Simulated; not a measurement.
Results of a calculation; reference values are marked as such.
Species: B4+. Configuration: 2s1 (not the ground configuration).

Code: a radial shooting solver on a logarithmic mesh with Libxc functionals. Model: scalar-relativistic Kohn-Sham, exchange-only LDA, spin-polarised, spherical densities, point nucleus; open shells are filled with parallel spins first.

Energy parts (eV):
total: -84.171
kinetic: 84.214
electron-nucleus: -169.291
Hartree: 10.237
exchange: -9.332

Orbitals (lengths in bohr, moments of r in powers of bohr; r(90%) holds 90 % of the orbital's charge):
| orbital | occ. | eigenvalue (eV) | r(90%) | <r^4> | <1/r> |
|---|---|---|---|---|---|
| 1s up | 0 | -332.1208 | 0.525 | 0.03449 | 5.091 |
| 2s up | 1 | -77.0447 | 1.82 | 4.584 | 1.244 |
| 2p up | 0 | -75.1687 | 1.63 | 2.925 | 1.218 |
| 3d up | 0 | -29.7224 | 3.25 | 45.91 | 0.5464 |

The highest occupied level is 2s up at -77.045 eV. The configuration is held as typed, so some empty levels lie below it. The density falls to 0.001 e/bohr^3 at r = 2.33 bohr. Spin moment in Bohr magnetons: 1. Summed over all electrons, <r^2> = 1.676 bohr^2, which gives a Langevin (diamagnetic) susceptibility term of -1.33 x 10^-6 cm^3/mol.

The calculation behind this took 0.04 s (wall time) on one thread (processor not recorded).
